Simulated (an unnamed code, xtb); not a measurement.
## Relative energy of two conformers of CH9BSSi

Structure I is `[BH3-][SH+][SiH2]C`, a singlet and structure II is `[BH3-][SH+][SiH2]C`, a singlet. Both are isolated molecules in the gas phase, relaxed with B3LYP-D3(BJ)/def2-SVP.

I (Å):

```csv
atom,x (Å),y (Å),z (Å)
C,-2.0645,-1.3809,1.6636
B,1.4769,1.3745,-0.4464
S,0.9129,-0.0125,0.9948
Si,-1.2309,-0.1906,0.4795
H,0.8583,1.0524,-1.4422
H,2.6795,1.2159,-0.4837
H,1.0981,2.3893,0.1053
H,1.2736,-1.1978,0.4438
H,-1.7209,1.2009,0.6299
H,-1.3067,-0.6521,-0.9294
H,-3.1415,-1.4455,1.4359
H,-1.9517,-1.0421,2.7050
H,-1.6384,-2.3929,1.5783
```

II (Å):

```xyz
13

C     1.3878   -0.1214    1.9671
B    -1.9035    0.8742    0.8429
S    -0.3422    1.1924   -0.4788
Si    0.9903   -0.4531    0.1737
H    -2.8349    1.3950    0.2657
H    -1.4816    1.4856    1.8056
H    -1.9583   -0.3342    0.9738
H    -0.7639    0.5697   -1.6069
H     2.1948   -0.3985   -0.7007
H     0.2548   -1.7222   -0.0568
H     1.8799    0.8565    2.0856
H     0.4655   -0.1268    2.5659
H     2.0677   -0.8999    2.3493
```

Energies in hartree; the thermal terms are from B3LYP-D3(BJ)/def2-SVP harmonic frequencies (ideal gas, rigid rotor, one conformer each, 298.15 K, 1 atm) and include the zero-point energy:

|  | I | II |
| --- | --- | --- |
| E, CCSD(T)/def2-SVP | −754.570630 | −754.572318 |
| E, MP2/def2-SVP | −754.483539 | −754.485281 |
| E, MP2/def2-TZVPP | −754.929136 | −754.930860 |
| zero-point energy | 0.093814 | 0.094127 |
| H(298 K) − E | 0.102960 | 0.103070 |
| G(298 K) − E | 0.061449 | 0.062405 |

Correct the CCSD(T) difference for the basis set by the MP2 change, then work out ΔE, ΔE₀, ΔH and ΔG for I → II in kcal/mol (1 Eh = 627.51 kcal/mol) and the equilibrium ratio [II]/[I].

1. Differences II − I: CCSD(T) −0.001688, MP2 in the small set −0.001742, MP2 in the large set −0.001724 Eh.
2. ΔE = −0.001688 + (−0.001724 − (−0.001742)) = −0.001670 Eh = −1.05 kcal/mol.
3. ΔE₀ = ΔE + ΔZPE = −0.001670 + (+0.000313) Eh = −0.85 kcal/mol.
4. ΔH = ΔE + (+0.000110) Eh = −0.98 kcal/mol.
5. ΔG = ΔE + (+0.000956) Eh = −0.45 kcal/mol, so ΔS = (ΔH − ΔG)/T = −7.4 J/(mol K).
6. kT = 0.9442 mEh, so K = [II]/[I] = exp(−ΔG/kT) = exp(+0.76) ≈ 2.1.

The two are too close for this level to say which is favoured. An error of 1 kcal/mol in ΔG would change K by a factor of 5.4. Mirror images and further conformers aren't counted.

Other levels gave ΔE = −1.1 (B3LYP-D3(BJ)/def2-SVP); −0.4 (HF/def2-SVP); −1.1 (MP2/def2-SVP); −1.1 (CCSD(T)/def2-SVP) kcal/mol. The correlated steps freeze 12 core orbitals. Programs: unnamed code.
